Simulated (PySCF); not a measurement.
A side-by-side comparison of computed properties.

First species: C5H9Cl3Si.
SMILES: `ClC[C@@H](Cl)[C@H](Cl)[C@H]1C[SiH2]1`

Second species: C₄H₁₀O₂SSi₂.
SMILES: `CS(=O)(=O)CC#C[SiH2][SiH3]`

Levels: PBE0/pcSseg-1 for dipole moment, HOMO energy, LUMO energy and HOMO–LUMO gap; GFN2-xTB for rotational constant A and rotational constant C. Geometries: GFN2-xTB. All species are isolated and taken at one optimised geometry, non-relativistic unless stated; the electronic structure was computed with PySCF and density fitting.

Dipoles, sizes and rotational constants follow the conformer. The torsions of the flexible species, by atom-mapped SMILES:
- `[Cl:1][CH2:2][C@@H:3]([Cl:4])[C@H:5]([Cl:6])[C@H:7]1[CH2:8][SiH2:9]1`: Cl1–C2–C3–Cl4 170°, C2–C3–C5–Cl6 -59°, C3–C5–C7–C8 -163°
- `[CH3:1][S:2](=[O:3])(=[O:4])[CH2:5][C:6]#[C:7][SiH2:8][SiH3:9]`: C1–S2–C5–C6 -55°

Task: Which of the two has the higher LUMO energy, and by how much?

Result: The first: -0.33 eV against -0.67 eV, a difference of 0.34 eV.

Task: Which has the higher HOMO–LUMO gap?

Result: The second: 7.26 eV against 7.02 eV, a difference of 0.24 eV.

Task: Which has the higher rotational constant C?

Result: The first: 0.506 GHz against 0.353 GHz, a difference of 0.153 GHz.

Task: Which of the two has the higher dipole moment, and by how much?

Result: The second: 4.13 D against 2.34 D, a difference of 1.79 D.

Task: Which of the two has the higher HOMO energy, and by how much?

Result: The first: -7.35 eV against -7.93 eV, a difference of 0.58 eV.

Task: Which has the higher rotational constant A?

Result: The second: 2.248 GHz against 0.911 GHz, a difference of 1.337 GHz.

On the first: A dipole of 2.34 D is allowed in C1, and pure rotational transitions are dipole-allowed. In atomic units the dipole is 0.92 e·bohr (1 au = 2.5417 D).

On the second: In atomic units the dipole is 1.62 e·bohr (1 au = 2.5417 D).

Time and hardware: of two timed runs behind this (PBE0/pcSseg-1 NMR shielding; inputs of 18 to 19 atoms), the shorter took 92 s of wall time and the longer 1.7 min, on one thread of Arm Neoverse N1. The hosts were shared with other jobs, which can slow a run.
